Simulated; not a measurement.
Coulomb parameter of the 6d shell of the seaborgium ion Sg2+ in the model configuration [Rn] 5f14 6d2 7s1 7p1, as a second difference U = [E(n + 0.5) + E(n - 0.5) - 2 E(n)] / (0.5)^2 with all orbitals relaxed. "Bare": the charge of the atom changes with n. "Screened": the 7p shell takes up the change at fixed total charge, which measures U(6d,6d) + U(7p,7p) - 2 U(6d,7p). Method: scalar-relativistic Kohn-Sham, r2SCAN, spin-unpolarised, spherical densities, finite nucleus; meta-GGA in the generalised Kohn-Sham scheme; Fermi nuclear charge, rms radius 5.97 fm (estimated from 0.836 A^(1/3) + 0.57 fm); computed with a radial shooting solver on a logarithmic mesh with Libxc functionals. Estimate both.

Answer. U(bare) = 9.959 eV, U(screened by 7p) = 1.077 eV, against the Slater integral F0(6d,6d) = 12.348 eV with frozen orbitals.

Run times: 5 timed runs behind this needed 0.13 to 0.16 s of wall time each (median 0.13 s), on one thread (processor not recorded).
